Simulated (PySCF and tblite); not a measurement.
The numbers below are computed, except where a source is named.
C₅H₇FO, numbered as in [F:1][CH2:2][C:3]1=[CH:4][O:5][CH2:6][CH2:7]1.

Search: ETKDG, MMFF94s, GFN2-xTB, 60 starts; geometries at GFN2-xTB. Free energies are PBE0-D3(BJ)/pcSseg-1 (IEF-PCM, benzene) single points with GFN2-xTB rigid-rotor and vibrational terms (modes under about 100 cm⁻¹ blended into free rotors). Symmetry numbers and mirror images are counted. Conformers within 3 kcal/mol (GFN2-xTB free energy) were kept, 3 at most. Programs: PySCF with density fitting and tblite.

Rotational constants are equilibrium values for the commonest isotopes; dipoles come from the energy level named and are polarised by its solvent model.

Torsions listed: F1–C2–C3–C7. The 5-ring runs over atoms 3–4–5–6–7. Of a mirror pair one member is shown.

| conformer | shape | symmetry |
| --- | --- | --- |
| 1 | 5-ring flat; 69° | C1 (pair) |
| 2 | 5-ring flat; 179° | Cs |

**Question.** Give the rotational constants and dipole components.

**Answer.** 
```csv
conformer,A (MHz),B (MHz),C (MHz),abs μa (D),abs μb (D),abs μc (D),κ,Ic−Ia−Ib (u Å²)
1,6333,1715,1481,0.85,0.43,1.54,-0.90,-33.3
2,6563,1752,1420,0.98,2.83,0.01,-0.87,-9.6
```

**Question.** Which type of transition is strongest for conformer 1?

**Answer.** c-type, since that component is clearly the largest; the top is near-prolate.

The minima are those of GFN2-xTB; planar forms about aryl–S or allylic bonds may be saddles in DFT.


Conformer gaps in pcSseg-1 on xTB geometries can be 2 kcal/mol off for S=O, P=O and other polar bonds.

Time and hardware: the calculation behind this (14 atoms in its input) took 1.7 min on one thread of Intel Xeon 6975P-C. The host was shared with other jobs, which can slow a run.
